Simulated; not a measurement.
`[F][GeH2][C](F)(F)F` + H₂O → `[OH][GeH2][F]` + `FC(F)F` at 700 K and 1 bar (formal hydrolysis of a Ge–C bond).

Isolated molecules relaxed with PBE0-D4/def2-TZVP; ΔE leaves out vibrations. CBS: MP2 limit from def2 TZ/QZ plus the TZ coupled-cluster correction, frozen cores. This one scheme is used for every species. For Ge outer-core shells are correlated without core-valence functions, which leaves a few kJ/mol of doubt a bond. Scalar relativity is left out up to krypton. Each species was taken in one conformer, which may not be the lowest.

| species | CCSD(T)/CBS energy (Eh) | H − E (kJ/mol) | S (J/(mol·K)) |
| --- | --- | --- | --- |
| `[F][GeH2][C](F)(F)F` | -2514.55457 | 158.7 | 470.4 |
| H₂O | -76.37941 | 80.5 | 218.4 |
| `[OH][GeH2][F]` | -2252.93819 | 134.1 | 365.3 |
| `FC(F)F` | -338.02896 | 105.5 | 315.2 |

H − E and S are ideal-gas, rigid-rotor, harmonic terms from PBE0-D4/def2-TZVP, for one conformer and one mirror image of each species. 1 Eh = 2625.50 kJ/mol, R = 8.31446 J/(mol·K).

Problem. By hand: ΔE, ΔH, ΔS and ΔG.

Solution. ΔE = (-2252.93819) + (-338.02896) − (-2514.55457) − (-76.37941) = -0.03317 Eh = -87.1 kJ/mol. Δ(H − E) = 134.1 + 105.5 − 158.7 − 80.5 = 0.4, so ΔH = -86.7 kJ/mol. ΔS = 365.3 + 315.2 − 470.4 − 218.4 = -8.3 J/(mol·K). ΔG = -86.7 − 700 × (-8.3)/1000 = -80.9 kJ/mol.

Problem. By hand: the equilibrium constant, and the temperature at which ΔG would vanish if ΔH and ΔS stayed fixed.

Solution. log₁₀ K = −ΔG/(RT ln 10) = 6.0. ΔG = 0 at ΔH/ΔS = 10446 K, far beyond where these terms or the molecules hold.

The number of gas molecules stays the same, so ΔS is small and ΔH decides. A doubt of 5 kJ/mol in ΔE shifts log₁₀ K by 0.4 here. Other conformers and mirror images would add mixing entropy, several J/(mol·K) or more a flexible species. Modes under 60 cm⁻¹, often nearly free rotors, make the harmonic entropy too high. These are equilibria of isolated gas molecules and say nothing of rates. Largest T1 diagnostic: 0.013 (customary marks: 0.02 for closed shells, 0.045 for open ones).

Wall times of runs on species here (3 to 8 atoms): PBE0-D4/def2-TZVP relaxation (4 runs), 0.8 to 29 s each; PBE0-D4/def2-TZVP vibrational analysis (4 runs), 0.8 s to 2.3 min each. They ran on 2 to 4 threads of various AMD EPYC and Arm Neoverse processors (where recorded). Some hosts were shared with other jobs. The program was a development build.
